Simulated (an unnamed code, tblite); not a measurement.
Isomers of B8C2 (singlet), found by a short tight-binding search and relaxed with PBE0-D4/def2-SVP in the unnamed code.

The xTB rows come from tblite. HSE06 is defined as in plane-wave codes, on full-range PBE exchange. Correlated methods freeze 10 core orbitals.

Run but left out: HF/def2-SVP (A: restricted singlet, unstable towards broken spin symmetry).

A: The restricted singlet is unstable towards broken spin symmetry in Hartree–Fock (as tested in another run); at LDA (SPW92)/def2-TZVP, PBE-D4/def2-TZVP, r2SCAN-D4/def2-TZVP, PBE0-D4/def2-TZVP and others this wasn't settled. At CCSD(T)/def2-SVP T1 of the charge 0 singlet is large (up to 0.021), so the single-reference result is doubtful. At CCSD(T)/def2-SVP the restricted singlet (for correlated methods, its reference) is unstable: a solution with broken spin symmetry lies lower. B: The restricted singlet is unstable towards broken spin symmetry in Hartree–Fock (as tested in another run); at LDA (SPW92)/def2-TZVP, PBE-D4/def2-TZVP, r2SCAN-D4/def2-TZVP, PBE0-D4/def2-TZVP and others this wasn't settled. At CCSD(T)/def2-SVP T1 of the charge 0 singlet is large (up to 0.031), so the single-reference result is doubtful. At CCSD(T)/def2-SVP the restricted singlet (for correlated methods, its reference) is unstable: a solution with broken spin symmetry lies lower. C: The restricted singlet is unstable towards broken spin symmetry in Hartree–Fock (as tested in another run); at LDA (SPW92)/def2-TZVP, PBE-D4/def2-TZVP, r2SCAN-D4/def2-TZVP, PBE0-D4/def2-TZVP and others this wasn't settled. At CCSD(T)/def2-SVP T1 of the charge 0 singlet is large (up to 0.023), so the single-reference result is doubtful. At CCSD(T)/def2-SVP the restricted singlet (for correlated methods, its reference) is unstable: a solution with broken spin symmetry lies lower.

Other spin states weren't relaxed.

A:

| atom | x (Å) | y (Å) | z (Å) |
| --- | --- | --- | --- |
| B1 | 0.210 | 0.478 | -0.475 |
| B2 | -0.764 | -2.016 | 2.053 |
| B3 | -1.377 | -1.245 | 0.858 |
| B4 | -1.191 | 0.805 | -1.492 |
| B5 | 0.119 | 1.580 | -1.824 |
| B6 | -1.518 | -0.232 | -0.407 |
| B7 | 1.501 | 1.495 | -1.101 |
| B8 | 1.858 | 0.589 | 0.137 |
| C9 | 0.182 | -1.167 | 1.469 |
| C10 | 0.980 | -0.287 | 0.781 |

B:

Cartesian coordinates in Å:
```
B 0.086 -0.399 1.367
B 0.017 1.144 -1.366
B -0.446 -1.978 -1.690
B 0.331 0.387 2.683
B -0.221 -0.470 -1.514
B -0.190 -1.456 0.111
B 0.305 1.982 0.303
B -0.446 -2.876 -0.468
C 0.236 2.459 -1.002
C 0.330 1.208 1.576
```

C:

Cartesian coordinates in Å:
```
B -1.800 0.016 -1.034
B 2.016 0.158 1.256
B 1.214 1.493 1.538
B -0.165 1.863 0.947
B -0.801 -1.513 -1.311
B -1.054 1.053 -0.021
B 0.497 0.323 0.469
B 0.558 -1.355 -0.435
C -2.042 -1.127 -1.814
C 1.578 -0.910 0.406
```

Problem. Estimate which lies lowest at each level, and how far above it the others are (eV).

Solution. 
| level | A | B | C |
| --- | --- | --- | --- |
| GFN1-xTB | 0.25 | 0.43 | 0.00 |
| GFN2-xTB | 0.00 | 0.83 | 0.03 |
| LDA (SPW92)/def2-TZVP | 0.90 | 3.10 | 0.00 |
| PBE-D4/def2-TZVP | 0.99 | 2.86 | 0.00 |
| r2SCAN-D4/def2-TZVP | 1.12 | 2.95 | 0.00 |
| PBE0-D4/def2-TZVP | 1.14 | 3.00 | 0.00 |
| HSE06-D4/def2-TZVP | 1.13 | 3.00 | 0.00 |
| MP2/def2-SVP | 1.07 | 3.02 | 0.00 |
| CCSD/def2-SVP | 1.34 | 2.66 | 0.00 |
| CCSD(T)/def2-SVP | 1.21 | 2.62 | 0.00 |
Point groups (tolerance 0.1 Å): A Cs, B Cs, C Cs. Lower isomers may exist.

Time and hardware: timed runs behind this (inputs of 10 atoms), wall time on Arm Neoverse V1. Among them: PBE-D4/def2-TZVP single point in the unnamed code (3 runs), 3.7 to 4.9 s each on 4 threads; PBE0-D4/def2-TZVP single point in the unnamed code (3 runs), 6 to 7.5 s each on 4 threads; r2SCAN-D4/def2-TZVP single point in the unnamed code (3 runs), 7 to 7.5 s each on 4 threads; CCSD(T)/def2-SVP single point in the unnamed code (3 runs), 19 to 20 s each on 4 threads. The hosts were shared with other jobs. The unnamed code was a development build.
